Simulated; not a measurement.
Program: an electronic-structure code.

Input:

```yaml
crystal:
  lattice:
    - [5.048742, 0.0, 0.0]
    - [0.0, 5.048742, 0.0]
    - [0.0, 0.0, 15.835561]
  atoms:
    - { symbol: H, position: [0.4277868, 0.0, 0.063149] }
    - { symbol: H, position: [0.0722132, 0.0, 0.063149] }
    - { symbol: H, position: [0.9277868, 0.0, 0.063149] }
    - { symbol: H, position: [0.5722132, 0.0, 0.063149] }
    - { symbol: H, position: [0.4277868, 0.5, 0.063149] }
    - { symbol: H, position: [0.0722132, 0.5, 0.063149] }
    - { symbol: H, position: [0.9277868, 0.5, 0.063149] }
    - { symbol: H, position: [0.5722132, 0.5, 0.063149] }
    - { symbol: C, position: [0.25, 0.0, 0.1032297] }
    - { symbol: C, position: [0.75, 0.0, 0.1032297] }
    - { symbol: C, position: [0.25, 0.5, 0.1032297] }
    - { symbol: C, position: [0.75, 0.5, 0.1032297] }
    - { symbol: C, position: [0.25, 0.25, 0.1595902] }
    - { symbol: C, position: [0.75, 0.25, 0.1595902] }
    - { symbol: C, position: [0.25, 0.75, 0.1595902] }
    - { symbol: C, position: [0.75, 0.75, 0.1595902] }
    - { symbol: C, position: [0.00106732, 0.23171308, 0.21331266] }
    - { symbol: C, position: [0.49767016, 0.25194118, 0.20849584] }
    - { symbol: C, position: [0.00070903, 0.7372466, 0.22504986] }
    - { symbol: C, position: [0.49563635, 0.7574036, 0.22007774] }
    - { symbol: C, position: [-0.00130822, -0.01259592, 0.28419771] }
    - { symbol: C, position: [0.50810367, 0.02163108, 0.26649315] }
    - { symbol: C, position: [0.00571993, 0.4659319, 0.27289135] }
    - { symbol: C, position: [0.49784886, 0.48623527, 0.27466016] }
    - { symbol: C, position: [0.27129384, 0.08454312, 0.32795355] }
    - { symbol: C, position: [0.74528656, 0.0876883, 0.3257219] }
    - { symbol: C, position: [0.25464279, 0.40657278, 0.32308824] }
    - { symbol: C, position: [0.74585844, 0.41597919, 0.32471882] }
    - { symbol: H, position: [0.24959283, 0.47208331, 0.38930653] }
    - { symbol: H, position: [0.74039393, 0.48946633, 0.38958216] }
    - { symbol: P, position: [0.50158584, -0.00857592, 0.41502614], spin: 1.0 }
magnetization:
  spin_polarized: true
basis:
  ecutwfc: 420.0
kpoints:
  mp_grid: { grid: [2, 2, 1] }
hamiltonian:
  xc: pbesol
  pseudopotentials: { kind: paw, paw: { folder: soft_1 } }
scf:
  occupations: { method: fermi_dirac, width: 0.02 }
  lower_state_search: "off"
  max_iter: 70
md:
  timestep: 0.5
  n_steps: 25
  ensemble: nvt_langevin
  temperature: 1000.0
  initial_velocities: maxwell_boltzmann
  seed: 553154
  friction: 0.01
  constraints: [{ sites: [0, 1, 2, 3, 4, 5, 6, 7, 8, 9, 10, 11, 12, 13, 14, 15] }]
  temperature_schedule: [{ n_steps: 500, end_temperature: 100.0 }]
```

Run as:

```bash
$ dft run input.yaml --threads 1 --pin off --max-ram 3072MiB --backend cpu --events-out ev --progress --plain --runs-dir out
```

Task: Does this input run?

Result: The program refused the input.

```
Error: invalid value for `md.temperature_schedule`: takes 500 steps (the sum of its n_steps), more than the run's md.n_steps: 25 — raise that, or shorten the schedule
```

Run time: the PBEsol dynamics run behind this (31 atoms in its input) lasted 0.09 s of wall time on one thread of Arm Neoverse V2, with a peak memory of 0.062 GiB. The host was shared, so the time is rough. The program was a development build.
